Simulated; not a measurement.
Input (PBE/def2-TZVPD):

Input:
```yaml
crystal:
  periodic: [false, false, false]
  atoms:
    - {symbol: Sc, position_ang: [0.00000000, 0.00000000, 0.00000000]}
basis:
  gaussian:
    orbitals: def2-TZVPD
hamiltonian:
  xc: {name: PBE}
total_charge: -1
magnetization: {spin_polarized: true, initial_magnetization: 2}
scf: {lower_state_search: full}
```

Output:

```
Functional definition: PBE
integrals: 0.01 GiB planned
440 factors; their error is unknown
mean field: 0.13 GiB planned
mean field evaluation 1: about -20689.8047 eV, gradient 1.3e1 eV
mean field evaluation 2: about -20680.1390 eV, gradient 3.3e1 eV
mean field evaluation 4: about -20690.5267 eV, gradient 7.3e0 eV
mean field evaluation 8: about -20690.5266 eV, gradient 7.3e0 eV
mean field evaluation 16: about -20691.0930 eV, gradient 3.4e-3 eV
mean field evaluation 32: about -20691.2040 eV, gradient 1.1e-1 eV
mean field evaluation 64: about -20689.8047 eV, gradient 1.3e1 eV
mean field evaluation 96: about -20689.3027 eV, gradient 2.3e-4 eV
mean field evaluation 128: about -20691.1158 eV, gradient 1.2e0 eV
mean field evaluation 160: about -20691.2040 eV, gradient 6.5e-2 eV
mean field evaluation 192: about -20691.2041 eV, gradient 2.1e-3 eV
mean field evaluation 224: about -20690.9380 eV, gradient 1.4e0 eV
mean field evaluation 256: about -20691.1010 eV, gradient 3.1e0 eV
mean field evaluation 288: about -20691.1940 eV, gradient 8.3e-2 eV
mean field evaluation 320: about -20691.2041 eV, gradient 2.1e-4 eV
mean field evaluation 352: about -20691.2041 eV, gradient 3.9e-3 eV
mean field evaluation 384: about -20691.2039 eV, gradient 5.6e-2 eV
mean field evaluation 416: about -20691.2041 eV, gradient 9.2e-3 eV
mean field evaluation 448: about -20691.2041 eV, gradient 7.0e-4 eV
mean field evaluation 480: about -20691.2041 eV, gradient 2.0e-3 eV
mean field evaluation 512: about -20691.2039 eV, gradient 3.0e-2 eV
mean field -20691.20414101 eV, -760.3877271804 hartree, gradient 8.5e-6 eV, S^2 2.070334; 16 other end points of the search recorded, 0 dependent functions left out
reference -20691.20416701 eV, -760.3877281357 hartree; 12, 10 occupied and 36, 38 virtual orbitals, 440 factors
Total energy: -20691.20416701 eV, -760.3877281357 hartree
```
